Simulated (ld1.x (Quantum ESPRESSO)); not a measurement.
**Ag: RRKJ pseudisation with LDA (PZ), fully relativistic reference atom.**

| Property | Result |
| --- | --- |
| Element | silver (Ag) |
| Generator | ld1.x (Quantum ESPRESSO) 7.5 |
| Type | norm-conserving RRKJ (Kleinman–Bylander form) |
| Functional | LDA (PZ) |
| Relativity | fully relativistic |
| Frozen core | [Ar] 3d10 4s2 |
| Valence charge | 17 |
| Reference configuration | 4p6 4d10 5s1 5p0 |
| Partial waves | 5s (bound): rc 2.55 bohr; 4d (bound): rc 2.05 bohr; 4p (bound): rc 1.30 bohr |
| Local potential | the p channel |
| Core correction | none |

Open shells are filled in proportion to 2j + 1 (rel_dist='average').

All-electron outer shells of the reference configuration (LDA (PZ), scalar-relativistic, ld1.x):

| shell | level (eV) | outermost node (bohr) | outermost maximum (bohr) |
| --- | --- | --- | --- |
| 3d | -358.91 | – | 0.27 |
| 4s | -95.08 | 0.44 | 0.82 |
| 4p | -58.67 | 0.44 | 0.87 |
| 4d | -7.66 | 0.43 | 1.04 |
| 5s | -4.72 | 1.11 | 2.49 |
| 5p | -0.85 | 1.25 | 3.67 |

**Question.** Does the generator finish with these settings?

**Answer.** No. ld1.x (Quantum ESPRESSO) 7.5 stopped with "compute_phi: phi has nodes before r_c": the RRKJ expansion in Bessel functions gave a pseudo-wave with a node inside its radius. Before that it printed "This function has    1 nodes for 0 < r <    2.521".

Timing: the calculation behind this lasted 0.65 s of wall time on one thread (processor not recorded).
